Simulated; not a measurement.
Values are calculated unless marked as measured or tabulated.
S11+, configuration [He] 2s2 2p1. Level of theory: non-relativistic Kohn-Sham, exchange-only PBE, spin-polarised, spherical densities, point nucleus; open shells are filled with parallel spins first (a radial shooting solver on a logarithmic mesh with Libxc functionals).

Normalised radial functions P(r) = r R(r), r in bohr:

r	1s up
0.01056	1.1137
0.0131	1.3271
0.01639	1.5753
0.02034	1.8357
0.02545	2.1171
0.03158	2.3833
0.03951	2.6293
0.04904	2.8068
0.06135	2.8922
0.07676	2.8415
0.09526	2.6414
0.1192	2.2790
0.1479	1.8144
0.1851	1.2832
0.2297	0.8062
0.2873	0.4208
0.3566	0.1838
0.4461	0.0600
0.5582	0.0141
0.6927	0.0024
0.8667	0.0002
1.076	0.0000
1.346	0.0000
1.67	0.0000
2.089	0.0000
2.593	0.0000
3.244	0.0000

1s up: eigenvalue -2870.5 eV, 0 radial nodes, <r> = 0.0968 bohr, 90 % of the charge inside 0.173 bohr.

The run behind this took 0.09 s (wall time) on one thread of Arm Neoverse N1. The host was shared with other jobs.
